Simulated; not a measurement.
Correlation energies from several functionals, in hartree. Species: N4+ [He] 2s1; K16+ [He] 2s1; Os73+ [He] 2s1; N5+ [He]; Sb33+ [Ar]. Calculated with a radial shooting solver on a logarithmic mesh with Libxc functionals: non-relativistic Kohn-Sham, exchange-only LDA, spin-polarised, spherical densities, point nucleus. Every spin shell is full or empty, so the densities are truly spherical. Functionals are evaluated on that one density, not self-consistently.

\begin{tabular}{lrrrrr}
functional & N4+ & K16+ & Os73+ & N5+ & Sb33+ \\ \hline
PW92 & -0.21424 & -0.28989 & -0.39778 & -0.18120 & -2.1289 \\
VWN5 & -0.21527 & -0.29087 & -0.39831 & -0.18216 & -2.1369 \\
PZ & -0.21344 & -0.28970 & -0.39858 & -0.18072 & -2.1335 \\
PBE & -0.056877 & -0.058716 & -0.058725 & -0.047210 & -0.87796 \\
PBEsol & -0.073688 & -0.077288 & -0.077991 & -0.060830 & -1.0304 \\
LYP & -0.074375 & -0.088869 & -0.096623 & -0.050320 & -0.92941 \\
AM05 & -0.18751 & -0.25388 & -0.34832 & -0.15794 & -1.9483 \\
OP (B88) & -0.078100 & -0.087536 & -0.092082 & -0.073300 & -0.93537 \\
SCAN & -0.055917 & -0.061051 & -0.063510 & -0.043249 & -0.87852 \\
r2SCAN & -0.056017 & -0.061183 & -0.063657 & -0.043249 & -0.88689 \\
B95 & -0.077012 & -0.10367 & -0.14062 & -0.066927 & -1.2934 \\
\end{tabular}

Time and hardware: 5 timed runs behind this needed 0.08 to 0.16 s of wall time each (median 0.1 s), on one thread (processor not recorded).
